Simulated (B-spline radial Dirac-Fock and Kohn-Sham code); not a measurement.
**Successive ionisation energies of californium: Dirac-Fock against NIST**

Level of theory: Dirac-Fock (average of configuration) total-energy differences with a finite nucleus, the Breit interaction including its frequency dependence, and self-energy and vacuum-polarisation corrections; a radial finite-basis atomic code. Each value is the difference of the configuration-average energies of two neighbouring ions in their tabulated ground configurations. Correlation and solid-state effects are left out. NIST's values refer to the lowest levels; many for high charge states are themselves semi-empirical or theoretical. Where a p, d or f shell is open in either ion the computed value averages over both j values and all terms, while the table refers to the lowest levels; that difference holds spin-orbit splitting (largest in heavy or highly charged ions), term energies where several electrons share open shells, and correlation, and it can reach 10 % or more.

| ion | configuration | computed (eV) | NIST (eV) | kind | NIST − computed (eV) |
| --- | --- | --- | --- | --- | --- |
| Cf⁴⁷⁺ | [Kr] 4d10 4f5 | 2439.2 | 2410 ± 120 | theoretical | -29.23 |
| Cf⁴⁸⁺ | [Kr] 4d10 4f4 | 2520.8 | 2490 ± 120 | theoretical | -30.84 |
| Cf⁴⁹⁺ | [Kr] 4d10 4f3 | 2603.5 | 2580 ± 120 | theoretical | -23.46 |
| Cf⁵⁰⁺ | [Kr] 4d10 4f2 | 2687.1 | 2670 ± 140 | theoretical | -17.10 |
| Cf⁵¹⁺ | [Kr] 4d10 4f1 | 2771.8 | 2750 ± 140 | theoretical | -21.76 |
| Cf⁵²⁺ | [Kr] 4d10 | 3216.9 | 3186 ± 4 | theoretical | -30.88 |
| Cf⁵³⁺ | [Kr] 4d9 | 3295.5 | 3261 ± 5 | theoretical | -34.52 |
| Cf⁵⁴⁺ | [Kr] 4d8 | 3374.8 | 3340 ± 5 | theoretical | -34.79 |
| Cf⁵⁵⁺ | [Kr] 4d7 | 3454.7 | 3424 ± 5 | theoretical | -30.68 |
| Cf⁵⁶⁺ | [Kr] 4d6 | 3535.2 | 3503 ± 5 | theoretical | -32.20 |
| Cf⁵⁷⁺ | [Kr] 4d5 | 3616.3 | 3581 ± 6 | theoretical | -35.35 |
| Cf⁵⁸⁺ | [Kr] 4d4 | 3698.1 | 3747 ± 6 | theoretical | +48.88 |

Question: Where in this range is the largest relative jump, and why?

Answer: From Cf⁵¹⁺ (2771.8 eV) to Cf⁵²⁺ (3216.9 eV), a factor of 1.16. The configuration goes from [Kr] 4d10 4f1 to [Kr] 4d10, so the next electron comes out of a deeper subshell.
